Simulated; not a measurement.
Question: These are the eigenvalues of the occupied orbitals of an atom or ion with whole-number occupations (hartree). Calculated with a radial shooting solver on a logarithmic mesh with Libxc functionals: Dirac Kohn-Sham, OLYP, spin-unpolarised, spherical densities, point nucleus.

| orbital | eigenvalue |
|---|---|
| 1s1/2 | -3421.581 |
| 2s1/2 | -617.2293 |
| 2p1/2 | -593.2204 |
| 2p3/2 | -502.9488 |
| 3s1/2 | -149.8185 |
| 3p1/2 | -138.9836 |
| 3p3/2 | -118.6938 |
| 3d3/2 | -101.0640 |
| 3d5/2 | -96.77551 |
| 4s1/2 | -34.83546 |
| 4p1/2 | -30.10705 |
| 4p3/2 | -25.06651 |
| 4d3/2 | -17.40549 |
| 4d5/2 | -16.46390 |
| 4f5/2 | -6.48666 |
| 5s1/2 | -6.29074 |
| 4f7/2 | -6.26588 |
| 5p1/2 | -4.62539 |
| 5p3/2 | -3.62382 |
| 5d3/2 | -1.28053 |
| 5d5/2 | -1.15313 |
| 6s1/2 | -0.60063 |
| 6p1/2 | -0.25495 |
| 6p3/2 | -0.16619 |

Which element is it, and in what charge state? The configuration may be excited. Open shells, if any, fill j = l - 1/2 first.

Answer: Z = 84, polonium, charge 0: Po in [Hg] 6p4. The list shows which subshells hold electrons but not how many an open one holds; the 1s level, -3421.6 hartree, gives Z - s = 82.7 by -(Z - s)^2/2, which with screening and relativity narrows Z to a few neighbours, and the depths of the outer levels then fix element, charge and occupations together.

Timing: the run behind this took 0.25 s (wall time) on one thread (processor not recorded).
